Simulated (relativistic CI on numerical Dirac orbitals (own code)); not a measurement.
## Fm41+: sensitivity of the levels to the model

Base calculation: Dirac-Coulomb-Breit CI, KLI orbitals optimised for each configuration, model QED, unscaled Slater integrals.

Configuration list (outside the closed core [Ar] 3d10): 4s²4p⁶4d¹⁰4f¹³, 4s²4p⁶4d⁹4f¹⁴, 4s²4p⁶4d¹⁰4f¹²5s, 4s²4p⁶4d¹⁰4f¹¹5s², 4s²4p⁶4d¹⁰4f¹²5p, 4s²4p⁵4d¹⁰4f¹⁴, 4s²4p⁶4d¹⁰4f¹¹5s5p, 4s²4p⁶4d¹⁰4f¹²5d, 4s²4p⁶4d¹⁰4f¹¹5p², 4s²4p⁶4d¹⁰4f¹¹5s5d, 4s²4p⁶4d⁹4f¹³5s, 4s²4p⁶4d⁹4f¹²5s², 4s4p⁶4d¹⁰4f¹⁴, 4s²4p⁶4d¹⁰4f¹²5f, 4s²4p⁶4d¹⁰4f¹¹5p5d, 4s²4p⁶4d⁸4f¹⁴5s, 4s²4p⁶4d⁹4f¹²5s5p, 4s²4p⁶4d⁹4f¹³5p, 4s²4p⁶4d¹⁰4f¹²6s, 4s²4p⁶4d⁸4f¹⁴5p, 4s²4p⁶4d¹⁰4f¹¹5d², 4s²4p⁶4d¹⁰4f¹²5g, 4s²4p⁶4d⁹4f¹²5p², 4s²4p⁶4d¹⁰4f¹²6p, 4s²4p⁶4d⁸4f¹³5s², 4s²4p⁶4d⁹4f¹³5d, 4s²4p⁵4d¹⁰4f¹²5s², 4s²4p⁶4d⁸4f¹⁴5d, 4s²4p⁶4d¹⁰4f¹²6d, 4s²4p⁵4d¹⁰4f¹³5s, 4s²4p⁵4d⁹4f¹⁴5s, 4s²4p⁶4d¹⁰4f¹²7s, 4s²4p⁶4d⁹4f¹³6s, 4p⁶4d¹⁰4f¹⁴5s. Levels of other configurations are missing.

Variants: (1) P86 correlation estimate; (2) non-relativistic limit. Shifts of the energy above 4s²4p⁶4d¹⁰4f¹³ ²F°7/2, in cm⁻¹, for the lowest level and the first level of each name with at least 55 % of one term (blank where a level changes its place among those of its configuration and J or its character, or is not in the variant):

| Level | Base | Δ(1) | Δ(2) |
| --- | --- | --- | --- |
| 4s²4p⁶4d¹⁰4f¹³ ²F°7/2 | 0 | 0 | 0 |
| 4s²4p⁶4d¹⁰4f¹³ ²F°5/2 | 157050 | 0 | -157050 |
| 4s²4p⁶4d¹⁰4f¹²5s ⁴H13/2 | 2232966 | +12408 | +1808936 |
| 4s²4p⁶4d¹⁰4f¹²5s ²H11/2 | 2247564 | +12409 |  |
| 4s²4p⁶4d¹⁰4f¹²5s ⁴F9/2 | 2249591 | +12409 |  |
| 4s²4p⁶4d¹⁰4f¹²5s ⁴H9/2 | 2390238 | +12409 |  |
| 4s²4p⁶4d¹⁰4f¹²5s ⁴H11/2 | 2390527 | +12408 |  |
| 4s²4p⁶4d¹⁰4f¹²5s ⁴F7/2 | 2404656 | +12409 | +1657687 |
| 4s²4p⁶4d¹⁰4f¹²5s ⁴F5/2 | 2414602 | +12409 |  |
| 4s²4p⁶4d¹⁰4f¹²5s ⁴P5/2 | 2459749 | +12410 |  |
| 4s²4p⁶4d¹⁰4f¹²5s ²I13/2 | 2474435 | +12409 | +1668317 |
| 4s²4p⁶4d¹⁰4f¹²5s ²I11/2 | 2475332 | +12409 | +1667420 |
| 4s²4p⁶4d¹⁰4f¹²5s ⁴P3/2 | 2491351 | +12410 | +1648981 |
| 4s²4p⁶4d¹⁰4f¹²5s ²P1/2 | 2501864 | +12410 | +1655614 |

At this charge energies of transitions that change n are usually good to better than 1 %, and those within a shell (Δn = 0) to a few per cent.

Ionisation energy from the two ground configurations alone: base 1979.71 eV; P86 correlation estimate 1982.04 eV. The NIST ASD value (theoretical) is 1850 eV. The gap of more than 2 % comes from missing correlation, or from a tabulated value that is itself an estimate.

LS names give the leading component of a level, which can be under half, so a name can repeat, a term be missing and a line seem to break the LS rules.

Timing: 3 timed runs behind this needed 20 to 25 s of wall time each, on one thread (processor not recorded).
